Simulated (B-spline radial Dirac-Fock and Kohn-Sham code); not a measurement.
# Scattering functions of Ac

System: neutral actinium, configuration 1s2 2s2 2p6 3s2 3p6 3d10 4s2 4p6 4d10 4f14 5s2 5p6 5d10 6s2 6p6 6d3 (not the ground configuration).

Input file task.json (cfg lists n, l and occupation; rrms is the nuclear radius in fm):

```json
{"items": [{
  "Z": 89,
  "q": 0,
  "cfg": [[1, 0, 2], [2, 0, 2], [2, 1, 6], [3, 0, 2], [3, 1, 6], [3, 2, 10], [4, 0, 2], [4, 1, 6], [4, 2, 10], [4, 3, 14], [5, 0, 2], [5, 1, 6], [5, 2, 10], [6, 0, 2], [6, 1, 6], [6, 2, 3]],
  "A": 227,
  "rrms": 5.6697,
  "do": ["scatter"],
  "s": [0.0, 0.05, 0.1, 0.15, 0.2, 0.25, 0.3, 0.35, 0.4, 0.45, 0.5, 0.6, 0.7, 0.8, 0.9, 1.0, 1.1, 1.2, 1.4, 1.6, 1.8, 2.0, 2.5, 3.0, 3.5, 4.0, 5.0, 6.0],
  "pz": [0, 0.1, 0.2, 0.3, 0.4, 0.5, 0.6, 0.8, 1.0, 1.2, 1.4, 1.6, 1.8, 2.0, 2.5, 3.0, 4.0, 5.0, 7.0, 10.0, 15.0, 20.0, 30.0, 40.0, 60.0, 100.0],
  "hv_scatter": [1000, 2000, 8047.8, 30000, 50000, 200000, 500000, 1000000]
}]}
```

Launch: `python xray_run.py task.json out`

The computed values come from a radial finite-basis atomic code: relativistic Hartree-Fock (Dirac-Fock) wave functions, averaged over the configuration. f₀ is the Fourier transform of the spherical electron density, S the Waller-Hartree incoherent function, and s = sin θ/λ.

```
s (Å⁻¹)      f₀       S
      0  89.000   0.000
   0.05  87.158   2.249
    0.1  83.181   5.666
   0.15  78.722   8.806
    0.2  74.297  11.893
   0.25  70.115  14.894
    0.3  66.268  17.711
   0.35  62.755  20.251
    0.4  59.526  22.507
   0.45  56.527  24.560
    0.5  53.717  26.501
    0.6  48.594  30.222
    0.7  44.104  33.743
    0.8  40.215  37.007
    0.9  36.852  39.979
      1  33.907  42.634
    1.1  31.283  44.982
    1.2  28.909  47.068
    1.4  24.783  50.703
    1.6  21.428  53.909
    1.8  18.822  56.838
      2  16.876  59.540
    2.5  13.857  65.354
      3  11.816  69.739
    3.5   9.932  72.912
      4   8.251  75.290
      5   5.990  78.724
      6   4.907  81.112
```

f₀ starts at the number of electrons, 89, and has fallen to half at s ≈ 0.69 Å⁻¹. The sum of ⟨r²⟩ over the electrons is 111.6 bohr². It fixes the forward electron scattering factor, f_e(0) = (a₀/3)Σ⟨r²⟩ = 19.692 Å.
